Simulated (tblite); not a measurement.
Start geometry of `C[C@H](S)CC(F)F` from a force field or distance geometry (Å):
```
atom  x, y, z in Å
C1    -1.8122   -0.4093    0.1751
C2    -0.4905    0.3380    0.1186
S3    -0.5663    1.6108   -1.1701
C4     0.6647   -0.6334   -0.1410
C5     2.0317   -0.0050    0.0221
F6     2.1783    0.4560    1.2803
F7     2.9843   -0.9551   -0.1641
H8    -2.0264   -0.9225   -0.7606
H9    -2.6458    0.2742    0.3874
H10   -1.8160   -1.1590    0.9778
H11   -0.3355    0.8414    1.0843
H12   -1.5767    2.3227   -0.6236
H13    0.5989   -1.4618    0.6023
H14    0.5830   -1.1077   -1.1246
H15    2.2240    0.8188   -0.6860
```

What comes out of this run: tblite, GFN2-xTB geometry optimisation, gas phase?

```
atom  x, y, z in Å
C1    -1.8402   -0.4142    0.1898
C2    -0.5013    0.3028    0.1541
S3    -0.4959    1.5671   -1.1952
C4     0.6456   -0.6678   -0.1047
C5     2.0020    0.0070    0.0217
F6     2.2166    0.4112    1.2995
F7     2.9947   -0.8691   -0.2654
H8    -2.0292   -0.9055   -0.7621
H9    -2.6484    0.2878    0.3828
H10   -1.8413   -1.1648    0.9776
H11   -0.3242    0.8414    1.0888
H12   -1.4814    2.3012   -0.6877
H13    0.6069   -1.4836    0.6214
H14    0.5688   -1.0882   -1.1093
H15    2.1230    0.8826   -0.6332
```

The energy falls by 6.1 kJ/mol over 53 L-BFGS steps, the largest force on an atom goes from 0.87 to 0.007 eV/Å, and the atoms move by 0.069 Å rms after alignment. The bond that changes most is C2–S3 (sp3 carbon bound to sulfur to thiol sulfur), which lengthens by 0.036 Å. Bonds longer at the end by more than 0.005 Å: 3 of 14; shorter: 6. Among the angles that change most is H13–C4–H14, from 105.8° to 108.8°. Rotational constants go from 3393, 1155, 1044 to 3308, 1177, 1057 MHz. The orientation of the end geometry is arbitrary; only internal coordinates are fixed.

Run on one thread of an x86-64 server (shared host).

Its GFN2-xTB frequencies are all real (lowest 51 cm⁻¹). The numbers are those of one conformer. 2 starts were optimised and ended at 0.00 and 1.15 kcal/mol (GFN2-xTB); the lowest of these is shown.

These are computed values.
